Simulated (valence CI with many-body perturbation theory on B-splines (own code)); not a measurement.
## Level structure of Lv XLIV

Level of theory: configuration interaction combined with many-body perturbation theory (CI+MBPT): five valence electrons over a frozen Dirac-Fock core [Xe] 4f14, radial functions for each j: 7 s, 7 p, 8 d, 6 f, 4 g, 1 h, with the one-electron correlation potential Σ1, the two-electron term Σ2, the three-electron term Σ3, Breit, model QED; selected CI, second order for the rest (own B-spline code, finite nucleus).

No measured spectrum was set against this ion. As an estimate, large intervals hold to a few tenths of a per cent, small ones and those within an open d or f shell to about a per cent. The list stops below the first excitations out of the core. Only levels of the ground parity were solved; by the run's estimate the other parity begins above the list, which can be wrong where configurations are misplaced. The start configuration was taken from a lighter ion of the sequence.

Levels 1 to 27 of 27, with energies above the lowest level, (5d3/2^4 5d5/2) J=5/2. "Leading %" is the weight of the configuration and term that name the level; weights of strongly mixed levels are sums over their largest components and can fall short. In the jj column 3d3/2^4 stands for four electrons in 3d with j = 3/2. Lifetimes count E1, E2, E3, M1 and M2 decay at the calculated energies, and are blank where another channel may lead or the interval is too uncertain; long ones can be off by a factor of two.

| No. | Configuration | Term | J | E (cm⁻¹) | Leading % | g | Lifetime | Second component | Leading jj |
| --- | --- | --- | --- | --- | --- | --- | --- | --- | --- |
| 1 | 5d⁵ | ²D | 5/2 | 0 | 28 | 1.232 |  | 22 % 5d⁵ ⁴P | 5d3/2^4 5d5/2 (99 %) |
| 2 | 5d⁵ | ⁶S | 5/2 | 358140 | 29 | 1.325 | 748 ns | 24 % 5d⁵ ⁴P | 5d3/2^3 5d5/2^2 (98 %) |
| 3 | 5d⁵ | ⁴G | 7/2 | 389560 | 29 | 1.176 | 1.67 μs | 25 % 5d⁵ ²F | 5d3/2^3 5d5/2^2 (100 %) |
| 4 | 5d⁵ | ⁴D | 3/2 | 394200 | 37 | 1.118 | 831 ns | 25 % 5d⁵ ⁴P | 5d3/2^3 5d5/2^2 (99 %) |
| 5 | 5d⁵ | ²H | 11/2 | 397730 | 47 | 1.094 |  | 28 % 5d⁵ ⁴G | 5d3/2^3 5d5/2^2 (100 %) |
| 6 | 5d⁵ | ²G | 9/2 | 410420 | 37 | 1.132 | 402 μs | 23 % 5d⁵ ⁴F | 5d3/2^3 5d5/2^2 (99 %) |
| 7 | 5d⁵ | ²D | 5/2 | 420380 | 41 | 1.122 | 41.1 μs | 22 % 5d⁵ ²F | 5d3/2^3 5d5/2^2 (99 %) |
| 8 | 5d⁵ | ²F | 7/2 | 431360 | 40 | 1.057 | 50.1 μs | 38 % 5d⁵ ²G | 5d3/2^3 5d5/2^2 (99 %) |
| 9 | 5d⁵ | ²S | 1/2 | 432720 | 37 | 1.702 | 133 μs | 32 % 5d⁵ ⁴P | 5d3/2^3 5d5/2^2 (98 %) |
| 10 | 5d⁵ | ²D | 3/2 | 482610 | 67 | 0.813 | 12.3 μs | 16 % 5d⁵ ⁴F | 5d3/2^3 5d5/2^2 (98 %) |
| 11 | 5d⁵ | ⁶S | 5/2 | 743900 | 40 | 1.351 | 405 ns | 25 % 5d⁵ ⁴G | 5d3/2^2 5d5/2^3 (98 %) |
| 12 | 5d⁵ | ⁴D | 7/2 | 769900 | 52 | 1.213 | 686 ns | 43 % 5d⁵ ⁴G | 5d3/2^2 5d5/2^3 (100 %) |
| 13 | 5d⁵ | ⁴G | 11/2 | 775130 | 51 | 1.099 | 1.03 μs | 48 % 5d⁵ ²I | 5d3/2^2 5d5/2^3 (100 %) |
| 14 | 5d⁵ | ⁴G | 9/2 | 778480 | 65 | 1.147 | 1.02 μs | 34 % 5d⁵ ²G | 5d3/2^2 5d5/2^3 (99 %) |
| 15 | 5d⁵ | ⁴D | 1/2 | 788110 | 79 | 0.413 | 548 ns | 19 % 5d⁵ ²S | 5d3/2^2 5d5/2^3 (99 %) |
| 16 | 5d⁵ | ²I | 13/2 | 792750 | 100 | 1.072 | 5.16 μs |  | 5d3/2^2 5d5/2^3 (100 %) |
| 17 | 5d⁵ | ⁴P | 3/2 | 794900 | 54 | 1.160 | 438 ns | 36 % 5d⁵ ⁴F | 5d3/2^2 5d5/2^3 (99 %) |
| 18 | 5d⁵ | ²F | 5/2 | 796700 | 42 | 1.020 | 751 ns | 33 % 5d⁵ ⁴D | 5d3/2^2 5d5/2^3 (99 %) |
| 19 | 5d⁵ | ²H | 9/2 | 814810 | 52 | 1.108 | 696 ns | 48 % 5d⁵ ⁴F | 5d3/2^2 5d5/2^3 (100 %) |
| 20 | 5d⁵ | ²G | 7/2 | 819760 | 61 | 0.988 | 2.12 μs | 36 % 5d⁵ ²F | 5d3/2^2 5d5/2^3 (100 %) |
| 21 | 5d⁵ | ⁴F | 5/2 | 822790 | 66 | 1.057 | 628 ns | 26 % 5d⁵ ²D | 5d3/2^2 5d5/2^3 (99 %) |
| 22 | 5d⁵ | ²D | 3/2 | 822940 | 81 | 0.872 | 1.62 μs | 18 % 5d⁵ ⁴D | 5d3/2^2 5d5/2^3 (98 %) |
| 23 | 5d⁵ | ⁴P | 1/2 | 840130 | 51 | 1.738 | 920 ns | 45 % 5d⁵ ²P | 5d3/2^2 5d5/2^3 (96 %) |
| 24 | 5d⁵ | ²G | 7/2 | 843720 | 49 | 1.032 | 1.32 μs | 31 % 5d⁵ ²F | 5d3/2^2 5d5/2^3 (99 %) |
| 25 | 5d⁵ | ²G | 9/2 | 866820 | 81 | 1.105 | 2.45 μs | 10 % 5d⁵ ²H | 5d3/2^2 5d5/2^3 (99 %) |
| 26 | 5d⁵ | ²P | 3/2 | 902260 | 74 | 1.183 | 2.30 μs | 23 % 5d⁵ ²D | 5d3/2^2 5d5/2^3 (99 %) |
| 27 | 5d⁵ | ²D | 5/2 | 916810 | 83 | 1.180 | 1.53 μs | 9 % 5d⁵ ²F | 5d3/2^2 5d5/2^3 (98 %) |

The ionisation energy to 5d⁴ ³P0 of the next ion comes out as 1650.4 eV. All 27 levels together are meant to be complete up to 1148600 cm⁻¹.

The calculation behind this took 4.8 min on one thread of Arm Neoverse V1. The host was shared with other jobs.
